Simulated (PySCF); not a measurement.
## Computed vibrations of Yb(HCOO)2

Yb(HCOO)2 (singlet in the valence; each metal's 4f electrons, 14 of them, lie in its core potential, out of spins and levels). PySCF 2.14.0, RKS PBE, Yb lcecp-0-SVP with ECP60, O def2-SVP, C def2-SVP, H def2-SVP; non-relativistic Hamiltonian with scalar-relativistic core potentials where named; density fitting; no spin-orbit coupling. Central differences of gradients.

```xyz
9

Yb    0.0000    0.0000    0.0000
O     0.7966    0.7966    2.1253
O    -0.7966   -0.7966    2.1253
C     0.0000    0.0000    2.7214
H     0.0000    0.0000    3.8460
O     0.7966   -0.7966   -2.1253
O    -0.7966    0.7966   -2.1253
C     0.0000    0.0000   -2.7214
H     0.0000    0.0000   -3.8460
```

Run from Python with OMP_NUM_THREADS=2. Where DIIS fails, smearing, a level shift and second-order steps follow.
It took 2.6 min on 2 threads of Arm Neoverse N1, on a shared host.

Task: What are the harmonic wavenumbers and infrared intensities?

Result: Modes are labelled in D2d; negative numbers are unstable modes, those under 60 cm⁻¹ near the noise; a finer grid moves soft modes by up to 10 cm⁻¹.
```
cm⁻¹  km/mol  symmetry
  14     9.3         e
  14     9.3         e
  49     0.0        b1
 203    26.2         e
 203    26.2         e
 244     0.0        a1
 266     9.7         e
 266     9.7         e
 288    94.7        b2
 766    86.3        b2
 778     0.0        a1
1018     0.2         e
1018     0.2         e
1316    37.9         e
1316    37.9         e
1346   255.4        b2
1348     0.0        a1
1582   412.6         e
1582   412.6         e
2903   260.7        b2
2905     0.0        a1
```

Task: Is this a minimum?

Result: Yes, within the noise of the softest modes. Ideal gas at 298.15 K and 1 bar: S = 415.4 J/(mol K), Cp = 114.1 J/(mol K), H − H(0 K) = 25.5 kJ/mol (rigid rotor, harmonic modes, spin degeneracy alone, that of the 4f electrons in the core included; the modes under 60 cm⁻¹ make these uncertain).

An lcecp potential fixes the number of 4f electrons, so in runs with it no electron can move into or out of that shell.
